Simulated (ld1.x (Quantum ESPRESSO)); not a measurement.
## Building the PAW potential for bismuth (revPBE, scalar-relativistic).

ld1.x (Quantum ESPRESSO) 7.5 input, shortened:

```
&input
   title='Bi', zed=83., rel=1, dft='REVPBE', iswitch=3,
   config='[Xe] 4f14 5d10 6s1.5 6p3.5 6d-2'
 /
 &inputp
   pseudotype=3, lpaw=.true., tm=.true., lloc=-1, rcloc=2.40,
   nlcc=.true., new_core_ps=.true., rcore=1.35,
   which_augfun='PSQ', rmatch_augfun_nc=.true.
 /
5
6S  1  0   1.50   0.00  1.50  1.70  0.0
6S  1  0   0.00  -0.15  1.50  1.70  0.0
6P  2  1   3.50   0.00  1.80  2.45  0.0
6P  2  1   0.00   0.25  1.80  2.45  0.0
6D  3  2  -2.00   0.25  1.55  1.95  0.0
 &test
   configts(1)='6s1.5 6p3.5'
 /
```

All-electron outer shells of the reference configuration (revPBE, scalar-relativistic, ld1.x):

```
shell  level (eV)  outermost node (bohr)  outermost maximum (bohr)
   5p      -96.71                   0.48                      0.86
   5d      -27.88                   0.51                      1.03
   6s      -14.93                   0.98                      1.86
   6p       -4.86                   1.14                      2.44
```

(1) Does this generation succeed?

## Answers

(1) No. ld1.x (Quantum ESPRESSO) 7.5 stopped with "new_paw_hamiltonian: negative rho": the spherical valence density built from the smooth waves and the augmentation charge turned negative at some radius.

Run time: the calculation behind this lasted 0.66 s of wall time on one thread (processor not recorded).
